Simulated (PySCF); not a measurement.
All values below come from PBE-D3(BJ)/def2-TZVP // r2SCAN-D4/def2-TZVP run with PySCF.

```python
import json, numpy as np
from pyscf import gto, dft
from fastk import lowrank_exchange
atoms = """
N     -1.328742    -1.230726    -0.241276
Ga     0.009037    -0.001446    -0.056516
N      1.744632    -0.563466     0.028190
N     -0.355359     1.771974    -0.296212
H     -1.189497    -2.178254     0.074301
H     -2.288317    -0.957325    -0.095498
H      1.956565    -1.494648     0.352001
H      2.467179     0.075362     0.322559
H      0.316084     2.467207    -0.008712
H     -1.291436     2.117547    -0.150640
"""
def scf(charge, spin, dm0=None):
    mol = gto.M(atom=atoms, basis='def2-tzvp', ecp={}, charge=charge, spin=spin, verbose=4, max_memory=5040)
    mf = dft.KS(mol, xc='pbe').density_fit(auxbasis="def2-universal-jkfit")
    mf.disp = 'd3bj'
    mf.grids.level = 3
    mf.conv_tol = 1e-8
    mf.max_cycle = 60
    mf.kernel(dm0)
    if not mf.converged:
        mf = mf.newton().run(mf.mo_coeff, mf.mo_occ).undo_soscf()
    return mf
mf = scf(0, 0)
lowrank_exchange(mf)  # same exchange matrices as the stock routine, built faster for response steps
e, occ = np.ravel(mf.mo_energy), np.ravel(mf.mo_occ)
ev = 27.211386245988
occupied, empty = np.sort(e[occ > 0]) * ev, np.sort(e[occ == 0]) * ev
print("highest occupied levels (eV):", np.round(occupied[-6:], 3))
print("lowest empty levels (eV):", np.round(empty[:6], 3))
res = dict(converged=bool(mf.converged), energy=mf.e_tot, dispersion=float(mf.get_dispersion()) if mf.do_disp() else 0.0, nlc=bool(mf.do_nlc()), nao=mf.mol.nao, cycles=mf.cycles,
           occupied=occupied[-8:].tolist(), empty=empty[:8].tolist(), dipole=mf.dip_moment().tolist(), s2=float(mf.spin_square()[0]),
           mulliken=mf.mulliken_pop(verbose=3)[1].tolist(), meta_lowdin=mf.mulliken_meta(verbose=3)[1].tolist())
mf.grids = dft.gen_grid.Grids(mf.mol).set(level=1).build()  # coarser grid for the response steps
for singlet, n in ((True, 6), (False, 3)):
    td = mf.TDA(); td.singlet = singlet; td.nstates = n; td.conv_tol = 1e-4; td.kernel(); td.analyze(verbose=3)
    res["singlets" if singlet else "triplets"] = dict(e=(td.e * ev).tolist(), converged=np.ravel(td.converged).tolist(), f=td.oscillator_strength().tolist() if singlet else None)
json.dump(res, open("result.json", "w"))
```

Output (fastk is a local helper that only speeds up exchange builds; the second block of atomic charges is the meta-Löwdin one):

```
nuclear repulsion = 289.505674997963
number of shells = 73
number of NR pGTOs = 286
number of NR cGTOs = 177
basis = def2-tzvp
ecp = {}

******** <class 'pyscf.df.df_jk.DFRKS'> ********
method = DFRKS
initial guess = minao
damping factor = 0
level_shift factor = 0
DIIS = <class 'pyscf.scf.diis.CDIIS'>
diis_start_cycle = 1
diis_space = 8
diis_damp = 0
SCF conv_tol = 1e-08
SCF conv_tol_grad = None
SCF max_cycles = 60
direct_scf = False
XC library pyscf.dft.libxc version 7.1.2
    S. Lehtola, C. Steigemann, M. J. T. Oliveira, and M. A. L. Marques,  SoftwareX 7, 1–5 (2018)
XC functionals = pbe
    J. P. Perdew, K. Burke, and M. Ernzerhof,  Phys. Rev. Lett. 77, 3865 (1996)
    J. P. Perdew, K. Burke, and M. Ernzerhof,  Phys. Rev. Lett. 78, 1396 (1997)
    J. P. Perdew, K. Burke, and M. Ernzerhof,  Phys. Rev. Lett. 77, 3865 (1996)
    J. P. Perdew, K. Burke, and M. Ernzerhof,  Phys. Rev. Lett. 78, 1396 (1997)
radial grids:
    Treutler-Ahlrichs [JCP 102, 346 (1995); DOI:10.1063/1.469408] (M4) radial grids

becke partition: Becke, JCP 88, 2547 (1988); DOI:10.1063/1.454033
grids dens level: 3
symmetrized grids: False
small_rho_cutoff = 0
Initial guess from minao.
tot grids = 121464
Calc dispersion correction with DFTD3.
Parameters: xc=pbe, version=d3bj, atm=False
init E= -2091.95241077028
  HOMO = -0.301000820169477  LUMO = -0.0679779865563503  gap/eV = 6.34087
cycle= 1 E= -2092.09794494499  delta_E= -0.146  |g|= 1.36  |ddm|= 2.36
  HOMO = -0.0640741554683499  LUMO = 0.0151742645087047  gap/eV = 2.15646
cycle= 2 E= -2091.24478788498  delta_E= 0.853  |g|= 2.54  |ddm|= 2.14
  HOMO = -0.20702434302557  LUMO = -0.0264127434871924  gap/eV = 4.91469
cycle= 3 E= -2092.35523130329  delta_E= -1.11  |g|= 0.199  |ddm|= 1.61
  HOMO = -0.191979312594378  LUMO = -0.0256104949568119  gap/eV = 4.52713
cycle= 4 E= -2092.36340622604  delta_E= -0.00817  |g|= 0.083  |ddm|= 0.174
  HOMO = -0.196784136013354  LUMO = -0.0280410687062975  gap/eV = 4.59173
cycle= 5 E= -2092.36422180544  delta_E= -0.000816  |g|= 0.0201  |ddm|= 0.0452
  HOMO = -0.195440885470704  LUMO = -0.0266661289589365  gap/eV = 4.59260
cycle= 6 E= -2092.36432088713  delta_E= -9.91e-05  |g|= 0.00286  |ddm|= 0.0219
  HOMO = -0.195711706571799  LUMO = -0.0268323899085487  gap/eV = 4.59544
cycle= 7 E= -2092.36432247353  delta_E= -1.59e-06  |g|= 0.000336  |ddm|= 0.00239
  HOMO = -0.195728792464231  LUMO = -0.0268449366145056  gap/eV = 4.59556
cycle= 8 E= -2092.36432249962  delta_E= -2.61e-08  |g|= 0.00017  |ddm|= 0.00043
  HOMO = -0.195720094261961  LUMO = -0.0268419262214827  gap/eV = 4.59541
cycle= 9 E= -2092.36432250411  delta_E= -4.49e-09  |g|= 9.87e-05  |ddm|= 0.000163
  HOMO = -0.195722535385135  LUMO = -0.0268389242866292  gap/eV = 4.59556
Extra cycle  E= -2092.36432249408  delta_E= 1e-08  |g|= 0.000235  |ddm|= 0.000205
converged SCF energy = -2092.36432249408
highest occupied levels (eV): [-11.118  -8.487  -8.486  -6.408  -5.327  -5.326]
lowest empty levels (eV): [-0.73   0.465  0.779  0.779  2.142  2.217]
Calc dispersion correction with DFTD3.
Parameters: xc=pbe, version=d3bj, atm=False
Dipole moment(X, Y, Z, Debye): -0.20932,  0.10548,  2.11233
 ** Mulliken atomic charges  **
charge of    0N =     -0.57592
charge of    1Ga =      0.41992
charge of    2N =     -0.57562
charge of    3N =     -0.57579
charge of    4H =      0.21791
charge of    5H =      0.21791
charge of    6H =      0.21787
charge of    7H =      0.21787
charge of    8H =      0.21792
charge of    9H =      0.21793
 ** Mulliken atomic charges  **
charge of    0N =     -0.67458
charge of    1Ga =      0.65812
charge of    2N =     -0.67431
charge of    3N =     -0.67448
charge of    4H =      0.22757
charge of    5H =      0.22757
charge of    6H =      0.22750
charge of    7H =      0.22751
charge of    8H =      0.22755
charge of    9H =      0.22754
tot grids = 37608

******** <class 'pyscf.tdscf.rks.TDA'> for <class 'pyscf.df.df_jk.DFRKS'> ********
nstates = 6 singlet
deg_eia_thresh = 1.000e-03
wfnsym = None
conv_tol = 0.0001
eigh lindep = 1e-12
eigh level_shift = 0
eigh max_cycle = 100

Excitation energies (eV)
[4.79319989 4.79449986 5.87330657 6.10480176 6.15738964 6.1575905 ]

** Singlet excitation energies and oscillator strengths **
Excited State   1:      4.79320 eV    258.67 nm  f=0.0105
Excited State   2:      4.79450 eV    258.60 nm  f=0.0106
Excited State   3:      5.87331 eV    211.10 nm  f=0.0375
Excited State   4:      6.10480 eV    203.09 nm  f=0.0000
Excited State   5:      6.15739 eV    201.36 nm  f=0.0008
Excited State   6:      6.15759 eV    201.35 nm  f=0.0008

******** <class 'pyscf.tdscf.rks.TDA'> for <class 'pyscf.df.df_jk.DFRKS'> ********
nstates = 3 triplet
deg_eia_thresh = 1.000e-03
wfnsym = None
conv_tol = 0.0001
eigh lindep = 1e-12
eigh level_shift = 0
eigh max_cycle = 100

Excitation energies (eV)
[4.41572472 4.41653394 5.39519904]

** Triplet excitation energies and oscillator strengths **
Excited State   1:      4.41572 eV    280.78 nm  f=0.0000
Excited State   2:      4.41653 eV    280.73 nm  f=0.0000
Excited State   3:      5.39520 eV    229.80 nm  f=0.0000
```

Cost: about 80 core-seconds (a rough figure).
